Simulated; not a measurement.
Fr V, 83 electrons, occupied as [Hg] 6p2 6d1 (not the ground configuration). Calculated with a radial shooting solver on a logarithmic mesh with Libxc functionals: scalar-relativistic Kohn-Sham, PBE, spin-polarised, spherical densities, finite nucleus; open shells are filled with parallel spins first (spin-orbit coupling, left out, can overturn this in heavy ions); Fermi nuclear charge, rms radius 5.6951 fm.

Radial electron density D(r) = 4 pi r^2 rho(r):

```
   r/bohr * D(r) (the largest magnitude, 168, reaches the edge; | marks zero)
 0.002642 |                 *
 0.003075 |                    *
  0.00358 |                        *
 0.004168 |                           *
 0.004852 |                               *
 0.005649 |                                  *
 0.006576 |                                    *
 0.007656 |                                      *
 0.008912 |                                       *
  0.01038 |                                       *
  0.01208 |                                      *
  0.01406 |                                     *
  0.01637 |                                   *
  0.01906 |                                   *
  0.02219 |                                    *
  0.02583 |                                       *
  0.03007 |                                            *
    0.035 |                                                 *
  0.04075 |                                                     *
  0.04744 |                                                      *
  0.05523 |                                                   *
  0.06429 |                                               *
  0.07545 |                                           *
  0.08783 |                                           *
   0.1023 |                                               *
    0.119 |                                                   *
   0.1386 |                                                  *
   0.1613 |                                            *
   0.1878 |                                   *
   0.2186 |                              *
   0.2545 |                               *
   0.2963 |                                   *
    0.345 |                                   *
   0.4016 |                             *
   0.4675 |                    *
   0.5443 |              *
   0.6336 |           *
   0.7376 |          *
   0.8587 |        *
   0.9997 |      *
    1.164 |    *
    1.355 |  *
    1.577 | *
    1.836 |*
    2.138 |*
    2.488 |*
    2.897 *
    3.373 *
    3.926 *
    4.571 *
    5.321 *
    6.195 *
    7.211 *
```

D(r) has 4 maxima, at r = 0.00958, 0.0459, 0.127, 0.321 bohr, and minima at 0.0189, 0.0811, 0.228 bohr, inside which lie 1.86, 10.91, 30.04 electrons.

Timing: the run behind this needed 0.42 s of wall time on one thread (processor not recorded).
